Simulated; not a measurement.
Calculated with an electronic-structure code (gas phase, PBE0-D4/def2-TZVP geometries, no zero-point term in ΔE). CCSD(T)/CBS is the MP2 limit (def2-TZVPP, def2-QZVPP) plus CCSD(T) − MP2 in def2-TZVPP, frozen cores. Functionals use def2-TZVPP. B3LYP here is the variant with VWN-RPA as its local correlation; programs differ in this. For Ge, Se outer-core shells are correlated without core-valence functions, which leaves a few kJ/mol of doubt a bond. Scalar relativity is left out up to krypton. One conformer a species, not always the lowest.

`C=[CH][GeH2][SiH3]` + `O[SiH2][SeH]` → `[SiH3][SiH2][SeH]` + `C=[CH][GeH2][OH]`  (redistribution)

(1) Is it downhill or uphill in electronic energy at CCSD(T)/CBS, and by how much? (Estimate.)

(2) What do these levels give: ωB97X-V, B2PLYP, B3LYP, MP2/def2-TZVPP, SCS-MP2/def2-TZVPP, HF/def2-QZVPP? (Estimate.)

Largest T1 diagnostic among the species: 0.012.

## Answers

(1) The calculation gave: Uphill: ΔE = +82.4 kJ/mol.

(2) The calculation gave: ωB97X-V 76.2, B2PLYP 81.7, B3LYP 82.2, MP2/def2-TZVPP 82.5, SCS-MP2/def2-TZVPP 79.8, HF/def2-QZVPP 81.0 kJ/mol.

Wall-clock times of runs on species here (7 to 12 atoms): PBE0-D4/def2-TZVPP single point (4 runs), 2.3 to 4.7 s each on 2 to 4 threads; PBE0-D4/def2-TZVP vibrational analysis (2 runs), 97 s to 3 min each on 2 threads. They ran on various Arm Neoverse and Intel Xeon processors. The hosts were shared, and the program was a development build.
